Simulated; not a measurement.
`O=C=C=C[SiH3]` + CH₃NH₂ → `CN[SiH3]` + `C=C=C=O`  (ligand exchange at the Si–C bond)

Program: an electronic-structure code. Geometries: PBE0-D4/def2-TZVP. ΔE: electronic, gas phase. CCSD(T)/CBS is the MP2 limit (def2-TZVPP, def2-QZVPP) plus CCSD(T) − MP2 in def2-TZVPP, frozen cores. Functionals use def2-TZVPP.

```json
{"species": "`O=C=C=C[SiH3]`", "RPA@PBE/def2-TZVPP energy (Eh)": "-480.97642"}
{"species": "CH₃NH₂", "RPA@PBE/def2-TZVPP energy (Eh)": "-95.91371"}
{"species": "`CN[SiH3]`", "RPA@PBE/def2-TZVPP energy (Eh)": "-386.26642"}
{"species": "`C=C=C=O`", "RPA@PBE/def2-TZVPP energy (Eh)": "-190.64057"}
```

Work out ΔE.

ΔE = (-386.26642) + (-190.64057) − (-480.97642) − (-95.91371) = -0.01686 Eh = -0.46 eV. CCSD(T)/CBS gives -0.46 eV.

Largest T1 diagnostic among the species: 0.018.

From BLYP to BHLYP (50 % exact exchange), in def2-TZVPP and without D4, ΔE moves by −0.08 eV. Leaving LDA and LC-ωPBE aside and taking each functional with its dispersion term where it has one, the values, not all of them listed here, spread over 0.13 eV, from BHLYP-D4 to PBE-D4. LDA lies −0.04 eV from PBE without D4.

Wall-clock times of runs on species here (6 to 10 atoms): PBE-D4/def2-TZVPP single point (4 runs), 1.1 to 4.6 s each; PBE0-D4/def2-TZVP vibrational analysis (4 runs), 25 s to 2.8 min each. They ran on 2 threads of AMD EPYC 7R32 or Arm Neoverse V2 (where recorded). Some hosts were shared, and the program was a development build.
